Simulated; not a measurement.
`FC1CCC1(F)F` + H₂ → `F[C@@H]1CC[C@H]1F` + H–F at 500 K and 1 bar (hydrogenolysis of a C–F bond).

Isolated molecules relaxed with PBE0-D4/def2-TZVP; ΔE leaves out vibrations. CBS: MP2 limit from def2 TZ/QZ plus the TZ coupled-cluster correction, frozen cores. This one scheme is used for every species.

```csv
species,CCSD(T)/CBS energy (Eh),H − E (kJ/mol),S (J/(mol·K))
`FC1CCC1(F)F`,-454.56268,274.9,396.7
H₂,-1.17544,41.0,145.5
`F[C@@H]1CC[C@H]1F`,-355.37283,292.3,365.1
H–F,-100.39570,39.4,188.7
```

H − E and S are ideal-gas, rigid-rotor, harmonic terms from PBE0-D4/def2-TZVP, for one conformer and one mirror image of each species. For small species the MP2-based limit differs from directly extrapolated CCSD(T) by up to some mEh (0.8 for H₂); such offsets cancel only in part. 1 Eh = 2625.50 kJ/mol, R = 8.31446 J/(mol·K).

Problem. By hand: ΔE, ΔH, ΔS and ΔG.

Solution. ΔE = (-355.37283) + (-100.39570) − (-454.56268) − (-1.17544) = -0.03041 Eh = -79.8 kJ/mol. Δ(H − E) = 292.3 + 39.4 − 274.9 − 41.0 = 15.8, so ΔH = -64.0 kJ/mol. ΔS = 365.1 + 188.7 − 396.7 − 145.5 = 11.6 J/(mol·K). ΔG = -64.0 − 500 × (11.6)/1000 = -69.8 kJ/mol.

Problem. By hand: the equilibrium constant, and the temperature at which ΔG would vanish if ΔH and ΔS stayed fixed.

Solution. log₁₀ K = −ΔG/(RT ln 10) = 7.3. ΔH and −TΔS have one sign here, so there is no such temperature.

The number of gas molecules stays the same, so ΔS is small and ΔH decides. A doubt of 5 kJ/mol in ΔE shifts log₁₀ K by 0.5 here. Other conformers and mirror images would add mixing entropy, several J/(mol·K) or more a flexible species. These are equilibria of isolated gas molecules and say nothing of rates. Largest T1 diagnostic: 0.011 (customary marks: 0.02 for closed shells, 0.045 for open ones).

ΔS is within the doubt of such terms, so its sign, and with it that verdict, could turn.

Wall times of runs on species here (2 to 12 atoms): PBE0-D4/def2-TZVP relaxation (4 runs), 0.15 to 34 s each; PBE0-D4/def2-TZVP vibrational analysis (4 runs), 0.15 s to 4.9 min each. They ran on 2 to 4 threads of AMD EPYC 9R45 or Intel Xeon Platinum 8259CL (where recorded). Some hosts were shared with other jobs. The program was a development build.
